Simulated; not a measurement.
**Ligand exchange: Cd(CH3)Br + C4H11N → Cd(CH3)(NH2) + C4H9Br**

Species: Cd(CH3)Br, singlet; C4H11N (tert-butylamine) `CC(C)(C)N`, singlet; Cd(CH3)(NH2), singlet; C4H9Br (2-bromo-2-methylpropane) `CC(C)(C)Br`, singlet. The partners trade Br for NH2: Cd–Br and C–NH2 bonds give way to Cd–NH2 and C–Br.

Shapes, held fixed at every level: PBE0-D4/def2-TZVP. Flexible molecules stand in one conformer, not always the lowest. Programs: an electronic-structure code. Electronic energies: no zero-point or thermal term.

```tsv
level	kind	ΔE (kJ/mol)	less CCSD(T)/def2-TZVPP
r2SCAN-D4/def2-TZVPP	meta-GGA	+140.2	+5.1
B3LYP-D4/def2-TZVPP	global hybrid	+140.1	+5.0
BHLYP-D4/def2-TZVPP	global hybrid	+157.7	+22.6
PBE0-D4/def2-TZVPP	global hybrid	+146.4	+11.3
wB97X-V/def2-TZVPP	range-separated hybrid	+147.4	+12.3
MP2/def2-TZVPP	perturbation theory	+126.6	-8.5
CCSD(T)/def2-TZVPP	coupled cluster or CI	+135.1	0.0
```

The highest level, CCSD(T)/def2-TZVPP, gives ΔE = +135.1 kJ/mol; the levels span +126.6 to +157.7. The column of differences is taken from that level and isn't an error. No measured value is set beside it here. For atoms past krypton def2 sets carry core potentials with scalar relativity. Relativity is left out for Br unless named. Correlated rows may include outer-core shells of Br, Cd, which these sets cover unevenly.

Run times: 27 timed runs behind this (inputs of 6 to 16 atoms) took 1.1 s to 10 min of wall time each (median 5.5 s), on 2 to 4 threads of AMD EPYC 7R13 (where recorded), plus one NVIDIA H100 GPU for 7 of the runs. Some hosts and some GPUs were shared, and the program was a development build.
